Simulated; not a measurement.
The californium ion Cf51+, configuration [Kr] 4d10 7d1 (not the ground configuration). All-electron calculation, scalar-relativistic Kohn-Sham, LDA (Slater exchange, Perdew-Wang correlation), spin-polarised, spherical densities, finite nucleus; open shells are filled with parallel spins first (spin-orbit coupling, left out, can overturn this in heavy ions); Fermi nuclear charge, rms radius 5.84 fm (estimated from 0.836 A^(1/3) + 0.57 fm). Program: a radial shooting solver on a logarithmic mesh with Libxc functionals.

Unscreened Slater integrals over Kohn-Sham orbitals (cm^-1). They are taken over the spin-up orbitals.

integral,value
"F0(7d,7d)",169080
"F2(7d,7d)",88050
"F4(7d,7d)",62072
"F0(7d,4d)",234300
"F2(7d,4d)",45111
"F4(7d,4d)",21541
"G0(7d,4d)",7345.7
"G2(7d,4d)",10731
"G4(7d,4d)",10115
"F0(7d,4p)",234070
"F2(7d,4p)",44581
"G1(7d,4p)",7348.8
"G3(7d,4p)",8849.6
"F0(7d,4s)",235810
"G2(7d,4s)",8638.0
"F0(4d,4d)",677900
"F2(4d,4d)",344230
"F4(4d,4d)",234510
"F0(4d,4p)",676730
"F2(4d,4p)",345120
"G1(4d,4p)",429040
"G3(4d,4p)",274880
"F0(4d,4s)",697140
"G2(4d,4s)",346260
"F0(4p,4p)",677630
"F2(4p,4p)",351220
"F0(4p,4s)",697510
"G1(4p,4s)",463610
"F0(4s,4s)",720340

Derived for the open shells (J is the average intra-shell exchange parameter used in DFT+U). 7d: Racah B = F2/49 - 5 F4/441 = 1093 cm^-1, C = 35 F4/441 = 4926 cm^-1, C/B = 4.51, F4/F2 = 0.705, J = (F2 + F4)/14 = 10720 cm^-1.

Time and hardware: the calculation behind this took 0.18 s of wall time on one thread (processor not recorded).
